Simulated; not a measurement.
Six-centre ester pyrolysis

Start structure (C7H9F3O2, closed shell), relaxed at PBE0-D4/def2-TZVP:

```xyz
21
angstrom
O -0.4026 1.6534 -1.6044
C -0.5431 1.6702 -0.4178
C -1.1776 2.8770 0.3173
F -1.5325 3.8112 -0.5481
F -0.3074 3.4089 1.1789
F -2.2594 2.4995 0.9994
O -0.2218 0.7598 0.4718
C 0.4297 -0.5082 0.0825
C 0.6210 -1.2000 1.4140
C -0.4699 -1.2465 -0.8698
C -1.0468 -2.4137 -0.6298
C 1.7693 -0.2014 -0.5674
H 1.6446 0.2916 -1.5300
H 1.2423 -0.5800 2.0613
H 1.1201 -2.1588 1.2711
H -0.3351 -1.3660 1.9114
H -0.6111 -0.7616 -1.8299
H -1.6609 -2.8909 -1.3843
H -0.9339 -2.9413 0.3102
H 2.3069 -1.1383 -0.7235
H 2.3685 0.4353 0.0871
```

The step: C₇H₉F₃O₂ (C=CC(C)(C)OC(=O)C(F)(F)F) → C₂HF₃O₂ (O=C(O)C(F)(F)F) + C₅H₈ (C=CC(=C)C); bonds formed: O1–H13; bonds broken: O7–C8, C12–H13. Basis: def2-TZVPP and def2-QZVPP; cores frozen in the correlated methods. Extrapolation: Hartree–Fock as exp(−7.88 √X), correlation as X^−2.97. Energies below are by CCSD(T) at an estimated basis limit (MP2 extrapolated from triple and quadruple zeta, plus CCSD(T) − MP2 in triple zeta).

**Question.** What are the electronic barrier and the energy of the step, from the start structure to the end structure? (To be estimated.)

**Answer.** By the calculation: Barrier 40.38 kcal/mol; step energy 7.36 kcal/mol (uphill); reverse barrier, their difference, 33.02 kcal/mol. Barrier and step energy count from the start structure, the reverse barrier from the end structure.

The saddle point: One imaginary mode of 535i cm⁻¹.
```csv
pair,start (Å),saddle (Å),end (Å)
O1–H13,2.46,1.48,0.98
O7–C8,1.48,2.31,3.49
C12–H13,1.09,1.21,2.20
```

Zero-point energy (harmonic, PBE0-D4): ZPE is 98.15 kcal/mol at the start and 94.17 kcal/mol at the saddle, so the barrier goes from 40.38 to 36.40 kcal/mol.

No T1 diagnostic of these runs exceeds 0.019. The restricted Hartree–Fock reference is unstable towards an unrestricted one at one or more of these structures.

For scale, one of the runs: CCSD(T)/def2-TZVPP, 498 basis functions (an equivalent command: `dft run in.yaml --threads 11 --backend cuda`). Time: 51 s of wall clock on 11 CPU threads and one NVIDIA H100; the host was shared. Peak host memory: 3.8 GiB.
